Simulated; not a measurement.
`S[SiH2][O][GeH3]`. Total charge 0; spin multiplicity 1.

```xyz
10

S     2.2491   -0.4489   -0.4403
Si    0.6253   -0.9393    0.8627
O    -0.6402    0.0696    0.6989
Ge   -1.3814    0.8116   -0.7454
H     2.5558    0.6950    0.1952
H     1.0568   -0.8754    2.2775
H     0.2821   -2.3271    0.4622
H    -0.5463    2.0397   -1.1316
H    -2.7957    1.2029   -0.3026
H    -1.4056   -0.2281   -1.8767
```

Q: List the harmonic frequencies (cm⁻¹, unscaled) at PBE0-D4/def2-TZVP. (Best estimate.)

A: The calculation gave: 46, 78, 89, 226, 279, 486, 510, 559, 637, 648, 740, 792, 843, 869, 874, 906, 950, 1034, 2163, 2174, 2186, 2228, 2249, 2708.

Q: Is this a minimum?

A: Yes, all 24 modes are real.

Q: Give the ideal-gas thermochemistry at 298.15 K and 1 bar (rigid rotor, harmonic oscillator; point group C1, symmetry number 1).

A: Zero-point energy 145.2 kJ/mol; H(298) − E = 167.6 kJ/mol; entropy 373.5 J/(mol·K), of which translation 171.7, rotation 118.2, vibration 83.5; G(298) − E = 56.2 kJ/mol. Modes under 100 cm⁻¹ are hindered rotations or soft bends, so the harmonic entropy is rough.

Wall-clock times of runs on this molecule (10 atoms): PBE0-D4/def2-TZVP relaxation, 27 s; PBE0-D4/def2-TZVP vibrational analysis, 80 s. They ran on 4 threads of Intel Xeon 6975P-C. The hosts were shared with other jobs. The program was a development build.
